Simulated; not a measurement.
Species: Rh. Configuration: [Kr] 4d8 5s1. Calculated with a radial shooting solver on a logarithmic mesh with Libxc functionals: Dirac Kohn-Sham, exchange-only LDA, spin-unpolarised, spherical densities, point nucleus; open shells fill j = l - 1/2 first.

Normalised radial functions P(r) = r R(r) (large component), r in bohr:

```
   r/bohr * 4p3/2, o 5p1/2 (the largest magnitude, 1.09, reaches the edge; | marks zero, & curves that meet)
 0.001785                             &
 0.002439                             &
 0.003359                             &
 0.004588                             &
 0.006319                             &
 0.008633                             o*
  0.01179                             o*
  0.01624                             o *
  0.02219                             |o *
  0.03031                             |o   *
  0.04174                             |o     *
  0.05703                             |o       *
  0.07791                             |o       *
   0.1073                             |o     *
   0.1466                             &
   0.2019                    *      o |
   0.2758               *           o |
   0.3767                   *        o|
   0.5188                             |o   *
   0.7088                             |  o                 *
   0.9683                             |  o                       *
    1.333                             o                    *
    1.822                        o    |         *
    2.489                     o       |  *
    3.427                   o         |*
    4.682                   o         *
    6.448                     o       *
    8.809                       o     *
    12.03                          o  *
    16.57                            o*
    22.64                             &
```

4p3/2: eigenvalue -47.960 eV, 2 radial nodes at r = 0.149, 0.477 bohr, <r> = 1.09 bohr, 90 % of the charge inside 1.62 bohr. 5p1/2 (empty): eigenvalue -0.427 eV, 3 radial nodes at r = 0.143, 0.453, 1.33 bohr, <r> = 5.72 bohr, 90 % of the charge inside 9.50 bohr.

Cost: the calculation behind this took 0.15 s on one thread (processor not recorded).
